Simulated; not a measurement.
`NB(O)CF` + `CC([SiH3])BF` → `OB([SiH3])CF` + `CC(N)BF`  (redistribution)

Computed with an electronic-structure code on PBE0-D4/def2-TZVP structures; ΔE is electronic, products minus reactants. CCSD(T)/CBS adds triple-zeta CCSD(T) − MP2 to the extrapolated MP2 energy (def2 sets, frozen cores). Functionals use def2-TZVPP. Each species was taken in one conformer, which may not be the lowest.

```json
{"level": "PBE-D4", "ΔE (kJ/mol)": "203.7"}
{"level": "MP2/CBS(def2)", "ΔE (kJ/mol)": "228.4"}
```

Problem. What does CCSD(T)/CBS give? (An estimate is asked.)

Solution. Computed: +216.2 kJ/mol. The listed levels differ from it by -12.5, 12.2 kJ/mol.

Largest T1 diagnostic among the species: 0.013.

From PBE to PBE0 (25 % exact exchange), in def2-TZVPP and without D4, ΔE moves by +7.0 kJ/mol.

CCSD(T)/CBS has its own doubt, a few kJ/mol and more with outer-core shells, so smaller differences from it don't rank the levels.

Wall-clock time of a run on species here: PBE0-D4/def2-TZVP vibrational analysis, 2.5 min. It ran on 4 threads of Intel Xeon 6975P-C. Shared host; development build.
